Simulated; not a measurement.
Kinetic energies: the exact non-interacting value of the Kohn-Sham orbitals and orbital-free approximations, in hartree. Species: Rb+ [Kr]; He+ 1s1; Rg [Rn] 5f14 6d10 7s1. All-electron calculation, non-relativistic Kohn-Sham, r2SCAN, spin-polarised, spherical densities, point nucleus; meta-GGA in the generalised Kohn-Sham scheme. Program: a radial shooting solver on a logarithmic mesh with Libxc functionals. Every spin shell is full or empty, so the densities are truly spherical. Functionals are evaluated on that one density, not self-consistently.

| functional | Rb+ | He+ | Rg |
|---|---|---|---|
| exact | 2938.40 | 2.00016 | 40075.5 |
| Thomas-Fermi | 2768.0 | 1.8320 | 38417 |
| von Weizsacker | 1350.2 | 2.0002 | 12705 |
| TF + vW | 4118.2 | 3.8321 | 51122 |
| TF + vW/9 | 2918.0 | 2.0542 | 39829 |
| LC94 | 2940.4 | 2.0443 | 40095 |
| APBEK | 2942.5 | 2.0412 | 40099 |
| Perdew 92 | 2918.3 | 2.0546 | 39831 |
| Pearson | 2908.3 | 1.9528 | 39781 |
| LKT | 3572.8 | 3.2506 | 45722 |
| PG1 | 3439.5 | 3.1038 | 44464 |
| Ernzerhof | 2927.9 | 2.1320 | 39899 |

Timing: 3 timed runs behind this needed 0.05 to 0.37 s of wall time each, on one thread (processor not recorded).
